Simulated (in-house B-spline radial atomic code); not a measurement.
Inner levels of neptunium as electrons are removed. A shift is the extra binding of the orbital against the neutral atom ([Rn] 5f4 6d1 7s2). Computed with an all-electron radial atomic-structure program (B-spline basis): non-relativistic Hartree-Fock, average of the configuration, point nuclei.

This level leaves out relativity, spin-orbit splitting included, which matters for heavy ions.

| ion | configuration | shift of 1s (eV) | shift of 2s (eV) | shift of 2p (eV) | radius of 1s (bohr) | radius of 2s (bohr) | radius of 2p (bohr) | Σ<r²> (bohr²) |
| --- | --- | --- | --- | --- | --- | --- | --- | --- |
| Np78+ | [Ne] 3s2 3p3 | 7095.32 | 6737.37 | 6815.04 | 0.016251 | 0.067086 | 0.056603 | 0.1652 |
| Np79+ | [Ne] 3s2 3p2 | ? | ? | ? | ? | ? | ? | ? |
| Np80+ | [Ne] 3s2 3p1 | 7578.26 | 7145.84 | 7234.43 | 0.016248 | 0.06697 | 0.05651 | 0.11408 |
| Np81+ | [Ne] 3s2 | 7822.34 | 7351.89 | 7446.07 | 0.016246 | 0.066912 | 0.056462 | 0.08906 |
| Np82+ | [Ne] 3s1 | 8047.45 | 7541.59 | 7646.23 | 0.016246 | 0.066911 | 0.056424 | 0.061432 |
| Np83+ | [He] 2s2 2p6 | ? | ? | ? | ? | ? | ? | ? |
| Np84+ | [He] 2s2 2p5 | 8830.63 | 8086.39 | 8264.55 | 0.016238 | 0.066662 | 0.056131 | 0.030047 |
| Np85+ | [He] 2s2 2p4 | 9391.43 | 8442.63 | 8684.45 | 0.01623 | 0.066444 | 0.055878 | 0.02604 |

Q: Fill in the row of Np79+.

A: shift of 1s (eV): 7335.92; shift of 2s (eV): 6941; shift of 2p (eV): 7024.08; radius of 1s (bohr): 0.01625; radius of 2s (bohr): 0.067028; radius of 2p (bohr): 0.056557; Σ<r²> (bohr²): 0.13946.

Q: Fill in the row of Np83+.

A: shift of 1s (eV): 8273.92; shift of 2s (eV): 7732.24; shift of 2p (eV): 7847.44; radius of 1s (bohr): 0.016245; radius of 2s (bohr): 0.066881; radius of 2p (bohr): 0.056386; Σ<r²> (bohr²): 0.034129.

Cost: 9 timed runs behind this needed 0.03 to 0.14 s of wall time each (median 0.04 s), on one thread (processor not recorded).
